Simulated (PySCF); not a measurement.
PySCF input file for Si(F)(NHSiH3)3 (FH₁₂N₃Si₄), SMILES F[Si](N[SiH3])(N[SiH3])N[SiH3], ωB97X/def2-SVP. Geometry: B3LYP-D3(BJ)/def2-SVP. One conformer was computed; it need not be the lowest.

```python
import numpy as np
from pyscf import gto, scf, dft, lo
from pyscf.data import radii
from pyscf.prop.polarizability import rks as pol

mol = gto.M(
    atom='''
    F     0.17621542    0.58027599   -1.78242080
    Si    0.33616399   -0.12857897   -0.32019527
    N     1.93816562    0.14874376    0.24609399
    Si    2.81923026    1.65914999    0.28079442
    N    -0.85607515    0.59519617    0.69308908
    Si   -2.39866721    1.27967025    0.22155554
    N     0.00596605   -1.81092476   -0.44873805
    Si   -1.27655062   -2.63106542    0.41908691
    H     2.44219399   -0.69235465    0.51693897
    H     3.89955950    1.72315066   -0.74811917
    H     1.83321148    2.74453307    0.02997008
    H     3.45773518    1.86026339    1.61608113
    H    -0.56134596    0.76285998    1.65240500
    H    -3.39516487    1.03031757    1.30402286
    H    -2.33310425    2.75448172   -0.00535215
    H    -2.83256984    0.61595754   -1.03556220
    H     0.49755095   -2.35611328   -1.15261915
    H    -1.18628874   -4.07374926    0.04957488
    H    -1.10847208   -2.49837534    1.89492947
    H    -2.63810980   -2.13302310    0.06901994
    ''',
    basis='def2-SVP',
    charge=0,
    spin=0,
    max_memory=1600,
    verbose=4,
)
mf = dft.RKS(mol, xc='wb97x').density_fit(auxbasis='def2-universal-jkfit')
mf.grids.level = 3
mf.conv_tol = 1e-10
mf.max_cycle = 100
mf.kernel()
mf.analyze()

# [left out here: the lines that compute and print the populations, bond orders and multipoles]
```

Output:

```
PySCF version 2.14.0

[INPUT] verbose = 4
[INPUT] num. atoms = 20
[INPUT] num. electrons = 98
[INPUT] charge = 0
[INPUT] spin (= nelec alpha-beta = 2S) = 0
[INPUT] symmetry False subgroup None
[INPUT] Mole.unit = angstrom
[INPUT] Symbol           X                Y                Z      unit          X                Y                Z       unit  Magmom
[INPUT]  1 F      0.176215420000   0.580275990000  -1.782420800000 AA    0.332998882725   1.096562697761  -3.368287150728 Bohr   0.0
[INPUT]  2 Si     0.336163990000  -0.128578970000  -0.320195270000 AA    0.635257874041  -0.242979038679  -0.605081366681 Bohr   0.0
[INPUT]  3 N      1.938165620000   0.148743760000   0.246093990000 AA    3.662602205848   0.281084969138   0.465050242001 Bohr   0.0
[INPUT]  4 Si     2.819230260000   1.659149990000   0.280794420000 AA    5.327573073486   3.135339080675   0.530624551106 Bohr   0.0
[INPUT]  5 N     -0.856075150000   0.595196170000   0.693089080000 AA   -1.617747575546   1.124757751690   1.309748541127 Bohr   0.0
[INPUT]  6 Si    -2.398667210000   1.279670250000   0.221555540000 AA   -4.532824090875   2.418226302254   0.418679291980 Bohr   0.0
[INPUT]  7 N      0.005966050000  -1.810924760000  -0.448738050000 AA    0.011274200545  -3.422151828594  -0.847992016171 Bohr   0.0
[INPUT]  8 Si    -1.276550620000  -2.631065420000   0.419086910000 AA   -2.412331055944  -4.971993059614   0.791959482290 Bohr   0.0
[INPUT]  9 H      2.442193990000  -0.692354650000   0.516938970000 AA    4.615077784159  -1.308360669569   0.976873076415 Bohr   0.0
[INPUT] 10 H      3.899559500000   1.723150660000  -0.748119170000 AA    7.369099461446   3.256282818764  -1.413740339837 Bohr   0.0
[INPUT] 11 H      1.833211480000   2.744533070000   0.029970080000 AA    3.464267625609   5.186415842112   0.056635243131 Bohr   0.0
[INPUT] 12 H      3.457735180000   1.860263390000   1.616081130000 AA    6.534172501474   3.515388326655   3.053950730778 Bohr   0.0
[...]
MO #158 energy= 2.11476478539239   occ= 0
MO #159 energy= 2.12119603839713   occ= 0
MO #160 energy= 2.20764019174309   occ= 0
MO #161 energy= 2.21508943585137   occ= 0
MO #162 energy= 2.22779122481419   occ= 0
MO #163 energy= 2.28822925484468   occ= 0
MO #164 energy= 2.29584128615778   occ= 0
MO #165 energy= 2.29837284023717   occ= 0
MO #166 energy= 2.31085758071945   occ= 0
MO #167 energy= 2.31366122972305   occ= 0
MO #168 energy= 2.31898374484642   occ= 0
MO #169 energy= 2.40609826229634   occ= 0
MO #170 energy= 2.43353062208893   occ= 0
MO #171 energy= 2.48010922459644   occ= 0
MO #172 energy= 2.62353305298541   occ= 0
MO #173 energy= 2.6354315126607    occ= 0
MO #174 energy= 2.64201235892815   occ= 0
MO #175 energy= 2.67397761359862   occ= 0
MO #176 energy= 2.7393668677139    occ= 0
MO #177 energy= 2.75627080283568   occ= 0
MO #178 energy= 2.78726016878322   occ= 0
MO #179 energy= 2.82928368145601   occ= 0
MO #180 energy= 2.8546589114025    occ= 0
MO #181 energy= 3.20590291445664   occ= 0
MO #182 energy= 3.20915875294234   occ= 0
MO #183 energy= 3.28071912992536   occ= 0
MO #184 energy= 3.29256839134171   occ= 0
MO #185 energy= 3.31973649386281   occ= 0
MO #186 energy= 3.32954143015644   occ= 0
MO #187 energy= 3.35135367629148   occ= 0
MO #188 energy= 3.64851136346316   occ= 0
 ** Mulliken pop on meta-lowdin orthogonal AOs  **
 ** Mulliken pop  **
pop of  0 F 1s            1.99996
pop of  0 F 2s            1.83789
pop of  0 F 3s            0.00351
pop of  0 F 2px           1.92185
pop of  0 F 2py           1.89750
pop of  0 F 2pz           1.82283
pop of  0 F 3px           0.00128
pop of  0 F 3py           0.00112
pop of  0 F 3pz           0.00079
pop of  0 F 3dxy          0.00020
pop of  0 F 3dyz          0.00160
pop of  0 F 3dz^2         0.00179
pop of  0 F 3dxz          0.00078
pop of  0 F 3dx2-y2       0.00022
pop of  1 Si 1s           1.99998
pop of  1 Si 2s           1.99981
pop of  1 Si 3s           0.81354
pop of  1 Si 4s           0.00868
pop of  1 Si 2px          1.99987
pop of  1 Si 2py          1.99987
pop of  1 Si 2pz          1.99987
pop of  1 Si 3px          0.61072
pop of  1 Si 3py          0.58930
pop of  1 Si 3pz          0.52445
pop of  1 Si 4px          0.01107
pop of  1 Si 4py          0.01151
pop of  1 Si 4pz          0.01470
pop of  1 Si 3dxy         0.01310
pop of  1 Si 3dyz         0.01512
pop of  1 Si 3dz^2        0.01453
pop of  1 Si 3dxz         0.02020
pop of  1 Si 3dx2-y2      0.01992
pop of  2 N 1s            1.99991
pop of  2 N 2s            1.31962
pop of  2 N 3s            0.00273
pop of  2 N 2px           1.42219
pop of  2 N 2py           1.32499
pop of  2 N 2pz           1.70034
pop of  2 N 3px           0.00324
pop of  2 N 3py           0.00188
pop of  2 N 3pz           0.01469
pop of  2 N 3dxy          0.00086
pop of  2 N 3dyz          0.00018
pop of  2 N 3dz^2         0.00112
pop of  2 N 3dxz          0.00061
pop of  2 N 3dx2-y2       0.00058
pop of  3 Si 1s           1.99999
pop of  3 Si 2s           1.99982
pop of  3 Si 3s           1.03480
pop of  3 Si 4s           0.00477
pop of  3 Si 2px          1.99987
pop of  3 Si 2py          1.99985
pop of  3 Si 2pz          1.99988
pop of  3 Si 3px          0.78853
pop of  3 Si 3py          0.62501
pop of  3 Si 3pz          0.84107
pop of  3 Si 4px          0.00969
pop of  3 Si 4py          0.01063
pop of  3 Si 4pz          0.01131
pop of  3 Si 3dxy         0.01023
pop of  3 Si 3dyz         0.00654
pop of  3 Si 3dz^2        0.00750
pop of  3 Si 3dxz         0.01070
pop of  3 Si 3dx2-y2      0.00486
pop of  4 N 1s            1.99991
pop of  4 N 2s            1.32086
pop of  4 N 3s            0.00281
pop of  4 N 2px           1.46401
pop of  4 N 2py           1.67312
pop of  4 N 2pz           1.31360
pop of  4 N 3px           0.00424
pop of  4 N 3py           0.01484
pop of  4 N 3pz           0.00209
pop of  4 N 3dxy          0.00078
pop of  4 N 3dyz          0.00042
pop of  4 N 3dz^2         0.00088
pop of  4 N 3dxz          0.00074
pop of  4 N 3dx2-y2       0.00047
pop of  5 Si 1s           1.99999
pop of  5 Si 2s           1.99982
pop of  5 Si 3s           1.03516
pop of  5 Si 4s           0.00492
pop of  5 Si 2px          1.99985
pop of  5 Si 2py          1.99988
pop of  5 Si 2pz          1.99988
pop of  5 Si 3px          0.62024
pop of  5 Si 3py          0.81841
pop of  5 Si 3pz          0.81556
pop of  5 Si 4px          0.01056
pop of  5 Si 4py          0.00972
pop of  5 Si 4pz          0.01016
pop of  5 Si 3dxy         0.00711
pop of  5 Si 3dyz         0.00492
pop of  5 Si 3dz^2        0.00585
pop of  5 Si 3dxz         0.00859
pop of  5 Si 3dx2-y2      0.01352
pop of  6 N 1s            1.99991
pop of  6 N 2s            1.31924
pop of  6 N 3s            0.00277
pop of  6 N 2px           1.53188
pop of  6 N 2py           1.40401
pop of  6 N 2pz           1.51412
pop of  6 N 3px           0.00909
pop of  6 N 3py           0.00217
pop of  6 N 3pz           0.00900
pop of  6 N 3dxy          0.00052
pop of  6 N 3dyz          0.00063
pop of  6 N 3dz^2         0.00038
pop of  6 N 3dxz          0.00117
pop of  6 N 3dx2-y2       0.00066
pop of  7 Si 1s           1.99999
pop of  7 Si 2s           1.99982
pop of  7 Si 3s           1.03261
pop of  7 Si 4s           0.00507
pop of  7 Si 2px          1.99987
pop of  7 Si 2py          1.99987
pop of  7 Si 2pz          1.99988
pop of  7 Si 3px          0.71254
pop of  7 Si 3py          0.76255
pop of  7 Si 3pz          0.77945
pop of  7 Si 4px          0.01114
pop of  7 Si 4py          0.00960
pop of  7 Si 4pz          0.01074
pop of  7 Si 3dxy         0.00547
pop of  7 Si 3dyz         0.00504
pop of  7 Si 3dz^2        0.01277
pop of  7 Si 3dxz         0.00531
pop of  7 Si 3dx2-y2      0.01198
pop of  8 H 1s            0.75962
pop of  8 H 2s            0.00940
pop of  8 H 2px           0.00052
pop of  8 H 2py           0.00100
pop of  8 H 2pz           0.00124
pop of  9 H 1s            1.11408
pop of  9 H 2s            0.00346
pop of  9 H 2px           0.00208
pop of  9 H 2py           0.00010
pop of  9 H 2pz           0.00203
pop of  10 H 1s           1.09585
pop of  10 H 2s           0.00317
pop of  10 H 2px          0.00174
pop of  10 H 2py          0.00211
pop of  10 H 2pz          0.00015
pop of  11 H 1s           1.11344
pop of  11 H 2s           0.00301
pop of  11 H 2px          0.00073
pop of  11 H 2py          0.00013
pop of  11 H 2pz          0.00318
pop of  12 H 1s           0.75971
pop of  12 H 2s           0.00907
pop of  12 H 2px          0.00043
pop of  12 H 2py          0.00107
pop of  12 H 2pz          0.00126
pop of  13 H 1s           1.10886
pop of  13 H 2s           0.00291
pop of  13 H 2px          0.00170
pop of  13 H 2py          0.00014
pop of  13 H 2pz          0.00214
pop of  14 H 1s           1.11551
pop of  14 H 2s           0.00345
pop of  14 H 2px          0.00013
pop of  14 H 2py          0.00394
pop of  14 H 2pz          0.00011
pop of  15 H 1s           1.09517
pop of  15 H 2s           0.00315
pop of  15 H 2px          0.00037
pop of  15 H 2py          0.00079
pop of  15 H 2pz          0.00291
pop of  16 H 1s           0.76056
pop of  16 H 2s           0.00889
pop of  16 H 2px          0.00093
pop of  16 H 2py          0.00054
pop of  16 H 2pz          0.00122
pop of  17 H 1s           1.10662
pop of  17 H 2s           0.00305
pop of  17 H 2px          0.00004
pop of  17 H 2py          0.00350
pop of  17 H 2pz          0.00026
pop of  18 H 1s           1.11554
pop of  18 H 2s           0.00315
pop of  18 H 2px          0.00011
pop of  18 H 2py          0.00014
pop of  18 H 2pz          0.00389
pop of  19 H 1s           1.11654
pop of  19 H 2s           0.00329
pop of  19 H 2px          0.00332
pop of  19 H 2py          0.00062
pop of  19 H 2pz          0.00029
 [note: PySCF takes these on meta-Lowdin orbitals]
 ** Mulliken atomic charges  **
charge of    0F =     -0.49131
charge of    1Si =      1.33376
charge of    2N =     -0.79293
charge of    3Si =      0.63493
charge of    4N =     -0.79877
charge of    5Si =      0.63588
charge of    6N =     -0.79553
charge of    7Si =      0.63630
charge of    8H =      0.22822
charge of    9H =     -0.12175
charge of   10H =     -0.10302
charge of   11H =     -0.12049
charge of   12H =      0.22846
charge of   13H =     -0.11575
charge of   14H =     -0.12314
charge of   15H =     -0.10238
charge of   16H =      0.22787
charge of   17H =     -0.11347
charge of   18H =     -0.12282
charge of   19H =     -0.12406
Dipole moment(X, Y, Z, Debye):  1.31326, -1.30772,  1.41844
Mulliken charges [-0.3422  0.8938 -0.5435  0.5156 -0.5716  0.5097 -0.5482  0.51    0.1604
 -0.1034 -0.092  -0.1073  0.1636 -0.1007 -0.1014 -0.0864  0.1611 -0.1028
 -0.1099 -0.1051] spin [0. 0. 0. 0. 0. 0. 0. 0. 0. 0. 0. 0. 0. 0. 0. 0. 0. 0. 0. 0.]
lowdin charges [-0.221   0.5804 -0.3611  0.4781 -0.3606  0.477  -0.3594  0.476   0.0792
 -0.1084 -0.0952 -0.1097  0.0797 -0.1058 -0.1089 -0.0946  0.0798 -0.1059
 -0.1102 -0.1094] spin [0. 0. 0. 0. 0. 0. 0. 0. 0. 0. 0. 0. 0. 0. 0. 0. 0. 0. 0. 0.]
meta_lowdin charges [-0.4913  1.3338 -0.7929  0.6349 -0.7988  0.6359 -0.7955  0.6363  0.2282
 -0.1217 -0.103  -0.1205  0.2285 -0.1158 -0.1231 -0.1024  0.2279 -0.1135
 -0.1228 -0.1241] spin [0. 0. 0. 0. 0. 0. 0. 0. 0. 0. 0. 0. 0. 0. 0. 0. 0. 0. 0. 0.]
IAO charges [-0.5346  1.5379 -0.9381  0.7681 -0.9431  0.7661 -0.9402  0.7709  0.2668
 -0.1497 -0.1284 -0.1478  0.2666 -0.1422 -0.1503 -0.1277  0.2659 -0.1375
 -0.1502 -0.1524] spin [0. 0. 0. 0. 0. 0. 0. 0. 0. 0. 0. 0. 0. 0. 0. 0. 0. 0. 0. 0.]
bond order F1-Si2: Mayer 1.049, Wiberg (Lowdin) 1.223
bond order Si2-N3: Mayer 1.095, Wiberg (Lowdin) 1.178
bond order N3-Si4: Mayer 1.021, Wiberg (Lowdin) 1.136
bond order Si2-N5: Mayer 1.042, Wiberg (Lowdin) 1.145
bond order N5-Si6: Mayer 1.000, Wiberg (Lowdin) 1.123
bond order Si2-N7: Mayer 1.089, Wiberg (Lowdin) 1.179
bond order N7-Si8: Mayer 1.019, Wiberg (Lowdin) 1.128
bond order N3-H9: Mayer 0.923, Wiberg (Lowdin) 1.018
bond order Si4-H10: Mayer 0.936, Wiberg (Lowdin) 0.967
bond order Si4-H11: Mayer 0.960, Wiberg (Lowdin) 0.972
bond order Si4-H12: Mayer 0.940, Wiberg (Lowdin) 0.970
bond order N5-H13: Mayer 0.926, Wiberg (Lowdin) 1.019
bond order Si6-H14: Mayer 0.951, Wiberg (Lowdin) 0.972
bond order Si6-H15: Mayer 0.936, Wiberg (Lowdin) 0.967
bond order Si6-H16: Mayer 0.962, Wiberg (Lowdin) 0.973
bond order N7-H17: Mayer 0.932, Wiberg (Lowdin) 1.022
bond order Si8-H18: Mayer 0.954, Wiberg (Lowdin) 0.972
bond order Si8-H19: Mayer 0.943, Wiberg (Lowdin) 0.967
bond order Si8-H20: Mayer 0.930, Wiberg (Lowdin) 0.962
dipole / D [ 1.3133 -1.3077  1.4184] traceless quadrupole (Buckingham) / D A [[ 1.161  -5.0391  0.2617]
 [-5.0391  1.2799  5.8551]
 [ 0.2617  5.8551 -2.4409]]
ESP charges [-0.2848  0.8362 -0.7004  0.398  -0.5915  0.3368 -0.7364  0.3876  0.3463
 -0.0822 -0.0587 -0.0939  0.3273 -0.0817 -0.0787 -0.0408  0.3661 -0.0783
 -0.0926 -0.0784]
Isotropic polarizability 105.610793474
Polarizability anisotropy 21.8107744662
 [note: both in bohr^3. This anisotropy is taken from the diagonal elements alone (114.53, 111.09, 91.21); it leaves out the off-diagonal ones (xy 5.61, xz -1.48, yz 1.29), so the rotation-invariant anisotropy is larger]
```

Self-consistency was reached.

Cost: around 4 core-minutes (rough).
